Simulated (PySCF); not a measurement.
Broadened absorption spectrum of C6H6FN

C₆H₆FN.
SMILES: `Nc1cccc(F)c1`

Level of theory: TDDFT CAM-B3LYP/def2-SVPD, vertical, gas phase, core orbitals frozen in the response (PySCF). Isolated species at its GFN2-xTB geometry, gas phase. Torsions of this conformer, `[NH2:1][c:2]1[cH:3][cH:4][cH:5][c:6]([F:7])[cH:8]1`: H–N1–C2–C3 20°, H–N1–C2–C3 163°.

Computed states:

```tsv
state	E (eV)	f
S1	5.00	0.039
S2	5.68	0.066
S3	5.82	0.078
S4	6.53	0.011
S5	6.70	0.262
S6	6.82	0.090
S7	6.92	0.181
S8	6.97	0.333
```

Each state is given a Gaussian of 0.3 eV full width at half maximum, with ε(max) = 2.175×10⁸ f / Δν̃ (Δν̃ the width in cm⁻¹). The width is an assumption, not a result. The curve ends short of the highest state used, and states not computed would add to its high-energy end.

(1) What does the envelope look like, and where are its maxima?

(2) On this curve, what absorbance would a 10⁻³ mol/L sample give at 266 nm over a 1 cm path?

(3) Coming from long wavelengths, where does ε first pass 100 L mol⁻¹ cm⁻¹?

Answers

(1) 
(λ (nm), ε (L mol⁻¹ cm⁻¹)): (194.8, 1235), (196.6, 434), (198.4, 158), (200.2, 131), (202.0, 313), (203.8, 826), (205.6, 1860), (207.4, 3540), (209.3, 5893), (211.1, 8251), (212.9, 10166), (214.7, 11156), (216.5, 11012), (218.3, 9842), (220.1, 7988), (221.9, 5895), (223.7, 3955), (225.6, 2341), (227.4, 1296), (229.2, 666), (231.0, 349), (232.8, 251), (234.6, 323), (236.4, 551), (238.2, 934), (240.0, 1460), (241.8, 2076), (243.7, 2720), (245.5, 3202), (247.3, 3458), (249.1, 3439), (250.9, 3160), (252.7, 2692), (254.5, 2133), (256.3, 1577), (258.1, 1091), (259.9, 708), (261.8, 420), (263.6, 241), (265.4, 131), (267.2, 68), (269.0, 33), (270.8, 15), (272.6, 7)

Maxima: 248 nm (5.00 eV), ε about 3500, made up of S1 (100%); 215 nm (5.76 eV), ε about 11000, made up of S2 (45%) and S3 (55%) (ε in L mol⁻¹ cm⁻¹; maxima over ε = 5, shares over 10%). At its high-energy end, 6.37 eV, the curve is still rising (ε about 1400, from S4 and S5).

(2) 266 nm is 4.661 eV, where ε is about 110 L mol⁻¹ cm⁻¹, so A = ε c l ≈ 0.11 (Beer–Lambert, with the gas-phase spectrum and the assumed width).

(3) At about 266 nm (4.66 eV), 0.34 eV below S1.

Time: 42 s of wall time. Hardware: one thread of an Arm Neoverse V2, shared host.
